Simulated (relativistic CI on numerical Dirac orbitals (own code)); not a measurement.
## Bh83+: computed level list

Method of calculation: Dirac-Coulomb-Breit CI, KLI orbitals optimised for each configuration, QED by a radiative potential, unscaled Slater integrals (own radial code, finite nucleus).

CI space (outside the closed core [Ne]): 3s2.3p6.3d6, 3s2.3p5.3d7, 3s2.3p4.3d8, 3s.3p6.3d7, 3p6.3d8, 3s.3p5.3d8, 3s2.3p6.3d5.4s, 3s2.3p6.3d5.4p, 3s2.3p4.3d7.4s, 3s2.3p6.3d5.4d, 3s2.3p5.3d6.4s, 3s2.3p6.3d5.4f, 3s2.3p6.3d4.4s2, 3s2.3p6.3d5.5s, 3s2.3p5.3d5.4s2, 3s.3p6.3d6.4s. Levels of other configurations are missing.

| No. | Configuration | Term | J | E (Ry) | % | Next component (%) | Lifetime (s) |
| --- | --- | --- | --- | --- | --- | --- | --- |
| 41 | 3s2.3p5.3d7 | 3P° | 1 | 76.494 | 33 | 28 1P° | 8.68e-14 |
| 42 | 3s2.3p6.3d6 | 3P | 1 | 87.524 | 54 | 45 5D | 5.01e-10 |
| 43 | 3s2.3p6.3d6 | 1G | 4 | 88.683 | 31 | 25 3F | 7.71e-10 |
| 44 | 3s2.3p6.3d6 | 1D | 2 | 89.511 | 25 | 24 3P | 7.80e-10 |
| 45 | 3s2.3p6.3d6 | 3F | 3 | 89.805 | 35 | 22 1F | 7.95e-10 |
| 46 | 3s2.3p5.3d7 | 5G° | 5 | 97.038 | 57 | 16 5F° | 1.86e-12 |
| 47 | 3s2.3p5.3d7 | 5G° | 6 | 97.401 | 36 | 34 3H° | 2.17e-12 |
| 48 | 3s2.3p5.3d7 | 5F° | 4 | 98.139 | 29 | 22 3G° | 7.79e-13 |
| 49 | 3s2.3p5.3d7 | 5D° | 3 | 98.717 | 21 | 18 3F° | 7.29e-13 |
| 50 | 3s2.3p5.3d7 | 3D° | 2 | 98.740 | 37 | 21 5D° | 5.44e-13 |
| 51 | 3s2.3p5.3d7 | 3I° | 7 | 98.954 | 100 |  | 2.41e-12 |
| 52 | 3s2.3p5.3d7 | 5D° | 4 | 99.100 | 46 | 24 3G° | 7.01e-13 |
| 53 | 3s2.3p5.3d7 | 3P° | 1 | 99.191 | 56 | 20 5D° | 5.29e-13 |
| 54 | 3s2.3p5.3d7 | 5S° | 2 | 99.834 | 26 | 21 3F° | 5.64e-13 |
| 55 | 3s2.3p5.3d7 | 3F° | 4 | 99.967 | 32 | 16 3G° | 2.38e-13 |
| 56 | 3s2.3p5.3d7 | 3H° | 5 | 100.073 | 40 | 37 3G° | 2.43e-13 |
| 57 | 3s2.3p5.3d7 | 3D° | 3 | 100.432 | 27 | 22 5D° | 1.78e-13 |
| 58 | 3s2.3p5.3d7 | 3D° | 3 | 100.536 | 39 | 34 3F° | 4.69e-13 |
| 59 | 3s2.3p5.3d7 | 3G° | 5 | 100.584 | 55 | 28 1H° | 5.67e-13 |
| 60 | 3s2.3p5.3d7 | 1G° | 4 | 100.717 | 42 | 27 3G° | 5.62e-13 |
| 61 | 3s2.3p5.3d7 | 3H° | 6 | 100.729 | 61 | 33 1I° | 1.89e-13 |
| 62 | 3s2.3p5.3d7 | 3F° | 2 | 101.556 | 42 | 19 3D° | 1.59e-13 |
| 63 | 3s2.3p5.3d7 | 3D° | 1 | 101.782 | 52 | 21 1P° | 1.60e-13 |
| 64 | 3s2.3p5.3d7 | 3D° | 2 | 102.763 | 45 | 17 3F° | 2.97e-13 |
| 65 | 3s2.3p5.3d7 | 3P° | 0 | 103.090 | 61 | 37 5D° | 9.33e-14 |
| 66 | 3s2.3p5.3d7 | 3G° | 3 | 103.121 | 28 | 19 3D° | 1.15e-13 |
| 67 | 3s2.3p5.3d7 | 3D° | 2 | 103.356 | 22 | 21 3P° | 1.04e-13 |
| 68 | 3s2.3p5.3d7 | 3F° | 3 | 103.403 | 42 | 24 3G° | 1.20e-13 |
| 69 | 3s2.3p5.3d7 | 3G° | 5 | 103.677 | 42 | 34 1H° | 8.92e-14 |
| 70 | 3s2.3p5.3d7 | 3F° | 4 | 103.780 | 48 | 23 3G° | 9.19e-14 |
| 71 | 3s2.3p5.3d7 | 3P° | 1 | 104.168 | 34 | 27 3D° | 1.76e-13 |
| 72 | 3s2.3p5.3d7 | 1G° | 4 | 104.578 | 48 | 37 3G° | 1.48e-13 |
| 73 | 3s2.3p5.3d7 | 3D° | 2 | 104.684 | 39 | 20 3P° | 1.62e-13 |
| 74 | 3s2.3p5.3d7 | 1F° | 3 | 104.945 | 48 | 17 3F° | 2.19e-13 |
| 75 | 3s2.3p5.3d7 | 3D° | 1 | 105.225 | 53 | 16 3S° | 1.15e-13 |
| 76 | 3s2.3p5.3d7 | 3P° | 0 | 105.258 | 92 | 6 1S° | 3.90e-13 |
| 77 | 3s2.3p5.3d7 | 3F° | 3 | 105.430 | 39 | 31 1F° | 1.14e-13 |
| 78 | 3s2.3p5.3d7 | 3D° | 1 | 105.465 | 34 | 34 3P° | 1.64e-13 |
| 79 | 3s2.3p5.3d7 | 3D° | 2 | 105.981 | 44 | 24 1D° | 9.42e-14 |
| 80 | 3s2.3p6.3d6 | 3P | 0 | 118.140 | 62 | 20 1S | 4.38e-10 |
| 81 | 3s2.3p5.3d7 | 5G° | 4 | 127.543 | 30 | 26 3F° | 4.76e-13 |
| 82 | 3s2.3p5.3d7 | 3D° | 3 | 128.209 | 27 | 26 5F° | 4.58e-13 |
| 83 | 3s2.3p5.3d7 | 3P° | 2 | 128.491 | 24 | 22 5P° | 3.77e-13 |
| 84 | 3s2.3p5.3d7 | 3H° | 6 | 128.848 | 37 | 31 3I° | 4.82e-13 |
| 85 | 3s2.3p5.3d7 | 3G° | 5 | 129.168 | 40 | 33 3H° | 4.44e-13 |
| 86 | 3s2.3p5.3d7 | 5D° | 1 | 129.208 | 39 | 30 3D° | 1.77e-13 |
| 87 | 3s2.3p5.3d7 | 3G° | 3 | 129.951 | 43 | 18 3D° | 1.95e-13 |
| 88 | 3s2.3p5.3d7 | 3F° | 2 | 129.955 | 31 | 23 3D° | 2.07e-13 |
| 89 | 3s2.3p5.3d7 | 3P° | 0 | 130.001 | 44 | 38 5D° | 1.95e-13 |
| 90 | 3s2.3p5.3d7 | 1G° | 4 | 130.041 | 33 | 29 3H° | 2.08e-13 |
| 91 | 3s2.3p5.3d7 | 3P° | 1 | 131.477 | 28 | 27 3S° | 1.13e-13 |
| 92 | 3s2.3p5.3d7 | 5D° | 2 | 131.609 | 22 | 21 3D° | 1.23e-13 |
| 93 | 3s2.3p5.3d7 | 3G° | 4 | 131.705 | 44 | 24 3F° | 1.10e-13 |
| 94 | 3s2.3p5.3d7 | 3G° | 3 | 131.977 | 32 | 19 3F° | 1.02e-13 |
| 95 | 3s2.3p5.3d7 | 1H° | 5 | 132.067 | 35 | 29 3G° | 1.01e-13 |
| 96 | 3s2.3p5.3d7 | 3F° | 2 | 132.425 | 26 | 24 3D° | 1.35e-13 |
| 97 | 3s2.3p5.3d7 | 3F° | 4 | 132.775 | 61 | 14 3G° | 3.60e-13 |
| 98 | 3s2.3p5.3d7 | 3G° | 3 | 133.013 | 42 | 26 1F° | 1.32e-13 |
| 99 | 3s2.3p5.3d7 | 3D° | 1 | 133.246 | 51 | 17 1P° | 1.40e-13 |
| 100 | 3s2.3p5.3d7 | 1D° | 2 | 134.543 | 35 | 30 3F° | 1.62e-13 |
| 101 | 3s2.3p5.3d7 | 3D° | 3 | 135.410 | 45 | 25 1F° | 1.07e-13 |
| 102 | 3s2.3p5.3d7 | 1P° | 1 | 137.110 | 37 | 29 3D° | 1.42e-13 |
| 103 | 3s2.3p4.3d8 | 5G | 6 | 139.139 | 56 | 38 3H | 2.16e-13 |
| 104 | 3s2.3p4.3d8 | 3F | 4 | 140.315 | 47 | 25 5D | 2.01e-13 |
| 105 | 3s2.3p4.3d8 | 3D | 2 | 141.305 | 33 | 31 3P | 1.59e-13 |
| 106 | 3s2.3p4.3d8 | 3G | 5 | 141.902 | 51 | 33 5F | 1.10e-13 |
| 107 | 3s2.3p4.3d8 | 3D | 3 | 142.851 | 44 | 25 3F | 1.09e-13 |
| 108 | 3s2.3p4.3d8 | 3F | 4 | 143.905 | 62 | 10 5F | 1.42e-13 |
| 109 | 3s2.3p4.3d8 | 3P | 1 | 145.284 | 36 | 28 1P | 8.42e-14 |
| 110 | 3s2.3p4.3d8 | 3P | 2 | 145.317 | 37 | 34 1D | 1.92e-13 |

Energies count from the lowest computed level; ° marks odd parity; lifetimes are radiative, by E1, M1, E2, M2, E3 decay to levels of this space only.

The mean weight of the leading LS term, summed over parents, in these 70 levels is 42 %, and that of the leading jj configuration (from the same eigenvectors) 100 %, so jj coupling describes them better and the LS labels are nominal.

At this charge energies of transitions that change n are usually good to better than 1 %, and those within a shell (Δn = 0) to a few per cent.

LS names give the leading component of a level, which can be under half, so a name can repeat, a term be missing and a line seem to break the LS rules.

Cost: the run behind this took 2.4 s of wall time on one thread (processor not recorded).
